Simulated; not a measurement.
Reactions of `C[S][Sn][S]C`.

Gas-phase electronic energies from the program, PBE0-D4/def2-TZVP geometries. CCSD(T)/CBS is the MP2 limit (def2-TZVPP, def2-QZVPP) plus CCSD(T) − MP2 in def2-TZVPP, frozen cores. This one scheme is used for every species. DFT in def2-TZVPP. Triplets are unrestricted, without spin–orbit coupling. Elements past krypton have def2 core potentials. For Sn, W outer-core shells are correlated without core-valence functions, which leaves a few kJ/mol of doubt a bond. One conformer a species, not always the lowest.

```
                                                                             reaction  PBE-D4 (kcal/mol)  CCSD/CBS(def2) (kcal/mol)  HF/CBS(def2) (kcal/mol)  CCSD(T)/CBS(def2) (kcal/mol)
`C[S][Sn][S]C` + `[O]=[W]([OH])([F])=[S]` → `C[O][W](=[O])([F])=[S]` + `C[S][Sn][SH]`                1.6                        0.7                     -3.7                           1.2
                                        `C[S][Sn][S]C` + HCl → `C[S][Sn][Cl]` + CH₃SH              -12.0                      -13.6                    -19.0                         -12.4
                                        `C[S][Sn][S]C` + H₂O → `C[S][Sn][OH]` + CH₃SH                6.3                        5.0                      0.9                           5.9
                                  `C[S][Sn][S]C` → `[CH2]` (triplet) + `C[S][Sn][SH]`               98.0                       92.3                     58.1                          95.6
                         `C[S][Sn][S]C` + `C=C1C=C1O` → `C=C1C=C1OC` + `C[S][Sn][SH]`                2.5                        1.2                     -2.9                           1.8
                               `C[S][Sn][S]C` + `OB(F)F` → `COB(F)F` + `C[S][Sn][SH]`                4.9                        3.7                     -0.8                           4.6
                                      `C[S][Sn][S]C` + CH₃OH → `C[O][Sn][S]C` + CH₃SH                8.4                        6.7                      4.9                           7.2
                                 `C[S][Sn][S]C` + `CCNC` → `CCN(C)C` + `C[S][Sn][SH]`               -2.8                       -4.1                     -4.4                          -3.8
                             `C[S][Sn][S]C` + `O[SiH3]` → `C[S][Sn][O][SiH3]` + CH₃SH                1.4                       -1.4                     -4.7                          -0.6
                                        `C[S][Sn][S]C` + H₂S → `C[S][Sn][SH]` + CH₃SH               -4.8                       -5.8                     -8.3                          -5.1
```

Largest T1 diagnostic: 0.023, for `[O]=[W]([OH])([F])=[S]`.

Wall-clock times of runs on species here (2 to 16 atoms): PBE0-D4/def2-TZVPP single point (21 runs), 0.2 to 9 s each on 2 to 4 threads, plus one NVIDIA H100 GPU for 2 of the runs; CCSD(T)/def2-TZVPP single point (21 runs), 0.25 s to 11 min each on 2 to 4 threads, plus one NVIDIA H100 GPU for 6 of the runs; MP2/def2-QZVPP single point (12 runs), 3.8 to 34 s each on 2 to 4 threads, plus one NVIDIA H100 GPU for 4 of the runs; PBE0-D4/def2-TZVP vibrational analysis (16 runs), 0.8 s to 3.5 min each on 2 to 4 threads, plus one NVIDIA H100 GPU for 2 of the runs. They ran on various AMD EPYC, Arm Neoverse and Intel Xeon processors (where recorded). Some hosts and some GPUs were shared with other jobs. The program was a development build.
